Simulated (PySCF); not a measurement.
Constitutional and geometric isomers with formula CH7NSi2. All species are isolated molecules in the gas phase. One relaxed conformer stands for each flexible species; it need not be the lowest. Strings in code marks are SMILES.

Calculation: PBE-D3(BJ)/def2-TZVP (PySCF). Delta-SCF ions had no search for a lower state. Excitations are Tamm–Dancoff values on a coarser integration grid. The basis has no diffuse functions, so Rydberg states are missing or too high.

```csv
species,HOMO (eV),HOMO–LUMO gap (eV),S1–T1 gap (TDA) (eV),vertical ionisation energy (Delta-SCF) (eV),S1 oscillator strength
`C/[SiH]=[SiH]/N`,-4.51,2.26,2.00,7.12,0.014
`C/[SiH]=[SiH]\N`,-4.53,2.31,1.94,7.14,0.020
`[SiH3]/C=N/[SiH3]`,-5.63,3.10,0.69,8.74,0.002
`[SiH3]/C=N\[SiH3]`,-5.43,2.88,0.65,8.49,0.000
`C=[Si](N)[SiH3]`,-4.74,3.23,1.29,7.58,0.000
`[H]/N=C\[SiH2][SiH3]` (N–C–Si–Si torsion 111°),-5.93,3.66,0.89,9.05,0.011
```
